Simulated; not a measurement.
Results of a calculation; reference values are marked as such.
Problem. Coherent X-ray form factor from a spherical all-electron density. Code: a radial shooting solver on a logarithmic mesh with Libxc functionals. Model: non-relativistic Kohn-Sham, exchange-only PBE, spin-polarised, spherical densities, point nucleus.

| sin(theta)/lambda (1/angstrom) | f0 (electrons) |
|---|---|
| 0.05 | 92.120 |
| 0.1 | 89.633 |
| 0.15 | 85.939 |
| 0.2 | 81.548 |
| 0.25 | 76.933 |
| 0.3 | 72.437 |
| 0.4 | 64.429 |
| 0.5 | 57.814 |
| 0.6 | 52.258 |
| 0.8 | 43.391 |
| 1 | 36.849 |
| 1.25 | 30.688 |
| 1.5 | 25.629 |
| 2 | 18.093 |

The species is in the configuration that NIST lists as its ground one. Which atom or ion scatters so?

Solution. The berkelium ion Bk4+, [Rn] 5f7. Extrapolating in s^2 from the first two rows gives f0(0) = 92.9, near the electron count 93; among species with that count, the fall with angle is slower the higher Z, and the table is that of Z = 97; from so few rows the species is fixed only to a neighbour or two.

Time and hardware: the calculation behind this took 0.45 s (wall time) on one thread (processor not recorded).
